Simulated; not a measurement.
The numbers below are computed, except where a source is named.
The curium ion Cm2+, configuration [Rn] 5f8. Code: a radial shooting solver on a logarithmic mesh with Libxc functionals. Model: Dirac Kohn-Sham, PBEsol, spin-unpolarised, spherical densities, finite nucleus; open shells are shared between the two j in proportion to 2j + 1; Fermi nuclear charge, rms radius 5.8153 fm.

Normalised radial functions P(r) = r R(r) (large component), r in bohr:

```
   r/bohr * 5d5/2, o 6p3/2 (the largest magnitude, 1.29, reaches the edge; | marks zero, & curves that meet)
0.0008136                             &
 0.001094                             &
 0.001471                             &
 0.001977                             &
 0.002658                             &
 0.003574                             &
 0.004767                             &
 0.006409                             *o
 0.008616                             *o
  0.01158                             * o
  0.01558                             |*o
  0.02094                             |* o
  0.02815                             |  &
  0.03755                             |  o *
  0.05048                             |o      *
  0.06788                            o|         *
  0.09126                         o   |          *
   0.1227                         o   |     *
    0.165                         *   o
   0.2218                *            |    o
   0.2958               *             |     o
   0.3977                           o*|
   0.5347                    o        |                 *
   0.7189                       o     |                          *
   0.9665                             |     o               *
    1.299                             |          *     o
    1.747                             |   *             o
     2.33                             |*          o
    3.133                             *    o
    4.212                             *o
    5.663                             &
```

5d5/2: eigenvalue -125.03 eV, 2 radial nodes at r = 0.150, 0.404 bohr, <r> = 0.819 bohr, 90 % of the charge inside 1.19 bohr. 6p3/2: eigenvalue -34.504 eV, 4 radial nodes at r = 0.0591, 0.165, 0.377, 0.847 bohr, <r> = 1.77 bohr, 90 % of the charge inside 2.57 bohr.

Timing: the run behind this needed 0.26 s of wall time on one thread (processor not recorded).
